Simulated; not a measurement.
Correlation energies from several functionals, in hartree. Species: Ti4+ [Ar]; Hg+ [Xe] 4f14 5d10 6s1. All-electron calculation, non-relativistic Kohn-Sham, exchange-only PBE, spin-polarised, spherical densities, point nucleus. Program: a radial shooting solver on a logarithmic mesh with Libxc functionals. Every spin shell is full or empty, so the densities are truly spherical. Functionals are evaluated on that one density, not self-consistently.

functional,Ti4+,Hg+
PW92,-1.5852,-8.2760
PZ,-1.5822,-8.2822
Wigner,-0.95730,-4.2694
Chachiyo,-1.5597,-8.1854
PBE,-0.76461,-4.8744
LYP,-0.81477,-4.3110
P86,-0.87685,-5.4727
OP (B88),-0.79783,-4.2289
Tao-Mo,-0.71084,-4.7658

Run times: of two timed runs behind this, the shorter took 0.18 s of wall time and the longer 0.41 s, on one thread (processor not recorded).
